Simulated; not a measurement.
Input (CCSD(T)/def2-TZVPPD):
A basis named .json is the Basis Set Exchange file of that set.

Input:
```yaml
crystal:
  periodic: [false, false, false]
  atoms:
    - {symbol: Ni, position_ang: [-0.00000000, -0.00000000, -0.05083923]}
    - {symbol: H, position_ang: [0.00000000, 0.00000000, 1.42349857]}
basis:
  gaussian:
    orbitals: def2-TZVPPD.json
magnetization: {spin_polarized: true, initial_magnetization: 1}
correlation: {method: ccsd_t, electrons: outside_noble_gas}
```

End of the output:

```
mean field evaluation 1120: about -41017.0640 eV, gradient 5.6e-1 eV
mean field evaluation 1152: about -41017.0962 eV, gradient 6.9e-1 eV
mean field evaluation 1184: about -41015.1916 eV, gradient 4.0e-2 eV
mean field -41018.00052201 eV, -1507.3837161845 hartree, gradient 2.1e-6 eV, S^2 1.724423; 25 other end points of the search recorded, 0 dependent functions left out
determinant -41018.00052201 eV, -1507.3837161845 hartree, with singles and doubles -41027.44007336 eV, -1507.7306132982 hartree
determinant -41017.72388621 eV, -1507.3735500064 hartree, with singles and doubles -41026.68314197 eV, -1507.7027965827 hartree
determinant -41017.19864068 eV, -1507.3542475892 hartree, with singles and doubles -41026.12992256 eV, -1507.6824661446 hartree
determinant -41017.12950170 eV, -1507.3517067786 hartree, with singles and doubles -41026.08599743 eV, -1507.6808519256 hartree
determinant -41016.91827878 eV, -1507.3439444795 hartree, with singles and doubles -41027.34201326 eV, -1507.7270096559 hartree
determinant -41016.87107507 eV, -1507.3422097751 hartree, with singles and doubles -41027.89520865 eV, -1507.7473392116 hartree
determinant -41016.87058023 eV, -1507.3421915898 hartree, with singles and doubles -41027.92868260 eV, -1507.7485693566 hartree
determinant -41016.76736577 eV, -1507.3383985285 hartree, with singles and doubles -41026.23088385 eV, -1507.6861764036 hartree
determinant -41016.65333663 eV, -1507.3342080349 hartree, with singles and doubles -41025.78851921 eV, -1507.6699198027 hartree
determinant -41016.54391501 eV, -1507.3301868647 hartree, with singles and doubles -41025.88544694 eV, -1507.6734818312 hartree
determinant -41016.24019806 eV, -1507.3190254725 hartree, with singles and doubles -41025.45205982 eV, -1507.6575551481 hartree
determinant -41016.16366291 eV, -1507.3162128578 hartree, with singles and doubles -41025.39820002 eV, -1507.6555758370 hartree
determinant -41016.10587290 eV, -1507.3140891138 hartree, with singles and doubles -41025.35169024 eV, -1507.6538666341 hartree
determinant -41015.67787455 eV, -1507.2983604649 hartree, with singles and doubles -41024.88724694 eV, -1507.6367986579 hartree
determinant -41015.19327113 eV, -1507.2805516177 hartree, with singles and doubles -41024.33549534 eV, -1507.6165221604 hartree
determinant -41015.19315937 eV, -1507.2805475103 hartree, with singles and doubles -41024.33276077 eV, -1507.6164216666 hartree
determinant -41018.00052201 eV, -1507.3837161845 hartree, with singles and doubles -41028.01055666 eV, -1507.7515781730 hartree
determinant -41016.87107507 eV, -1507.3422097751 hartree, with singles and doubles -41027.75705464 eV, -1507.7422621454 hartree
determinant -41016.87058023 eV, -1507.3421915898 hartree, with singles and doubles -41027.81641222 eV, -1507.7444434962 hartree
9 core orbitals not correlated
reference -41016.87058023 eV, -1507.3421915898 hartree; 6, 5 occupied and 69, 70 virtual orbitals, 555 factors
second order -11.92840366 eV of doubles, -0.00000000 eV of singles
coupled cluster: 0.29 GiB planned
cycle   1  -10.94583026 eV  change    1.7e-6 eV  update   5.2e-6
perturbative correction -0.47616957 eV, -0.0174989090 hartree
Total energy: -41028.29258005 eV, -1507.7619423414 hartree
```

The spin state (doublet) was set by rule; other spins were not relaxed. The coupled-cluster reference is not the lowest UHF solution (S^2 1.72) but a higher one (S^2 0.78), a saddle point with respect to orbital rotations, which gave the lowest CCSD(T) energy of the three determinants carried that far. Its T1 diagnostic is 0.044, so the single-reference result calls for caution.
